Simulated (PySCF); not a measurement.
C4H11O2, doublet, at a GFN2-xTB geometry of the parent state (a state made from the parent by changing its charge; the spin is typed, not shown lowest) (in this run its highest filled SCF level lies above zero, so its values depend strongly on the basis, on diffuse functions most of all); MP2/STO-3G in PySCF.

PySCF was given this input:
```python
from pyscf import gto, scf, mp

mol = gto.M(
    atom='''
C    -2.151560   -1.054353   -0.187000
O    -1.037066   -0.602829    0.564913
C    -0.740969    0.759780    0.443960
C     0.323263    1.035349   -0.630172
O     1.646239    0.692320   -0.086505
C     1.873565   -0.733662    0.088834
H    -3.060519   -0.524949    0.107581
H    -2.259088   -2.110624    0.045406
H    -1.992839   -0.931520   -1.262531
H    -0.356108    1.098641    1.411680
H    -1.635965    1.344452    0.203913
H     0.353005    2.099519   -0.865766
H     0.130603    0.448120   -1.532174
H     2.344771    1.050330   -0.671542
H     2.805482   -0.851175    0.638893
H     1.042110   -1.131258    0.673113
H     1.929361   -1.250151   -0.869566
''',
    basis='sto-3g',
    charge=0,
    spin=1,
    verbose=4,
)

mf = scf.UHF(mol)
mf.kernel()

pt = mp.MP2(mf)
pt.kernel()
print('E(MP2) = %.10f' % pt.e_tot)
```

It wrote (shortened):

```
PySCF version 2.14.0

[INPUT] verbose = 4
[INPUT] num. atoms = 17
[INPUT] num. electrons = 51
[INPUT] charge = 0
[INPUT] spin (= nelec alpha-beta = 2S) = 1
[INPUT] symmetry False subgroup None
[INPUT] Mole.unit = angstrom
[INPUT] Symbol           X                Y                Z      unit          X                Y                Z       unit  Magmom
[INPUT]  1 C     -2.151560000000  -1.054353000000  -0.187000000000 AA   -4.065859140569  -1.992438408614  -0.353378785294 Bohr   0.0
[INPUT]  2 O     -1.037066000000  -0.602829000000   0.564913000000 AA   -1.959770713098  -1.139181709945   1.067530854206 Bohr   0.0
[INPUT]  3 C     -0.740969000000   0.759780000000   0.443960000000 AA   -1.400228476793   1.435776114922   0.838962810262 Bohr   0.0
[INPUT]  4 C      0.323263000000   1.035349000000  -0.630172000000 AA    0.610878536205   1.956526053342  -1.190852491369 Bohr   0.0
[INPUT]  5 O      1.646239000000   0.692320000000  -0.086505000000 AA    3.110940845578   1.308295190559  -0.163470758406 Bohr   0.0
[INPUT]  6 C      1.873565000000  -0.733662000000   0.088834000000 AA    3.540524726571  -1.386420248001   0.167871930550 Bohr   0.0
[INPUT]  7 H     -3.060519000000  -0.524949000000   0.107581000000 AA   -5.783542709028  -0.992009839364   0.203298626207 Bohr   0.0
[INPUT]  8 H     -2.259088000000  -2.110624000000   0.045406000000 AA   -4.269057611291  -3.988501311934   0.085804904412 Bohr   0.0
[INPUT]  9 H     -1.992839000000  -0.931520000000  -1.262531000000 AA   -3.765919920352  -1.760317679555  -2.385837813773 Bohr   0.0
[INPUT] 10 H     -0.356108000000   1.098641000000   1.411680000000 AA   -0.672946590767   2.076130599218   2.667688575526 Bohr   0.0
[INPUT] 11 H     -1.635965000000   1.344452000000   0.203913000000 AA   -3.091525799374   2.540646067624   0.385339723238 Bohr   0.0
[INPUT] 12 H      0.353005000000   2.099519000000  -0.865766000000 AA    0.667082770602   3.967515903321  -1.636060627960 Bohr   0.0
[INPUT] 13 H      0.130603000000   0.448120000000  -1.532174000000 AA    0.246803901047   0.846824070940  -2.895389235179 Bohr   0.0
[INPUT] 14 H      2.344771000000   1.050330000000  -0.671542000000 AA    4.430975014823   1.984836040414  -1.269030461143 Bohr   0.0
[INPUT] 15 H      2.805482000000  -0.851175000000   0.638893000000 AA    5.301592627397  -1.608487634077   1.207332792902 Bohr   0.0
[INPUT] 16 H      1.042110000000  -1.131258000000   0.673113000000 AA    1.969302491670  -2.137767796223   1.271999220884 Bohr   0.0
[INPUT] 17 H      1.929361000000  -1.250151000000  -0.869566000000 AA    3.645963885417  -2.362443004351  -1.643241587234 Bohr   0.0

nuclear repulsion = 275.013415987187
number of shells = 29
number of NR pGTOs = 123
number of NR cGTOs = 41
basis = sto-3g
ecp = {}

******** <class 'pyscf.scf.uhf.UHF'> ********
method = UHF
initial guess = minao
damping factor = 0
level_shift factor = 0
DIIS = <class 'pyscf.scf.diis.CDIIS'>
diis_start_cycle = 1
diis_space = 8
diis_damp = 0
SCF conv_tol = 1e-09
SCF conv_tol_grad = None
SCF max_cycles = 50
direct_scf = True
direct_scf_tol = 1e-13
number electrons alpha = 26  beta = 25
Set gradient conv threshold to 3.16228e-05
init E= -304.772137932821

cycle= 1 E= -303.297841297075  delta_E= 1.47  |g|= 0.379  |ddm|= 3.77
cycle= 2 E= -303.401014301533  delta_E= -0.103  |g|= 0.112  |ddm|= 0.642
cycle= 3 E= -303.409867666089  delta_E= -0.00885  |g|= 0.0317  |ddm|= 0.193
cycle= 4 E= -303.411501391907  delta_E= -0.00163  |g|= 0.014  |ddm|= 0.109
cycle= 5 E= -303.411979995277  delta_E= -0.000479  |g|= 0.00676  |ddm|= 0.0651
cycle= 6 E= -303.412142227565  delta_E= -0.000162  |g|= 0.00326  |ddm|= 0.0511
cycle= 7 E= -303.412192581272  delta_E= -5.04e-05  |g|= 0.0023  |ddm|= 0.0309
cycle= 8 E= -303.412233786378  delta_E= -4.12e-05  |g|= 0.00143  |ddm|= 0.0382
cycle= 9 E= -303.412252597376  delta_E= -1.88e-05  |g|= 0.000625  |ddm|= 0.0339
cycle= 10 E= -303.412255385223  delta_E= -2.79e-06  |g|= 0.000288  |ddm|= 0.013
cycle= 11 E= -303.412255796567  delta_E= -4.11e-07  |g|= 0.000115  |ddm|= 0.00522
cycle= 12 E= -303.412255841328  delta_E= -4.48e-08  |g|= 6.35e-05  |ddm|= 0.000869
cycle= 13 E= -303.412255858274  delta_E= -1.69e-08  |g|= 3.46e-05  |ddm|= 0.000734
cycle= 14 E= -303.412255864279  delta_E= -6.01e-09  |g|= 1.51e-05  |ddm|= 0.000442
cycle= 15 E= -303.412255865274  delta_E= -9.95e-10  |g|= 7.57e-06  |ddm|= 0.000199
Extra cycle  E= -303.412255865381  delta_E= -1.07e-10  |g|= 5.45e-06  |ddm|= 2.63e-05
converged SCF energy = -303.412255865381  <S^2> = 0.77342504  2S+1 = 2.0232894

******** <class 'pyscf.mp.ump2.UMP2'> ********
nocc = (np.int64(26), np.int64(25)), nmo = (41, 41)
E(UMP2) = -303.699817648939  E_corr = -0.287561783558516
E(SCS-UMP2) = -303.727369907467  E_corr = -0.315114042086555
E_corr(same-spin) = -0.0345693440580735
E_corr(oppo-spin) = -0.252992439500442
E(MP2) = -303.6998176489
```
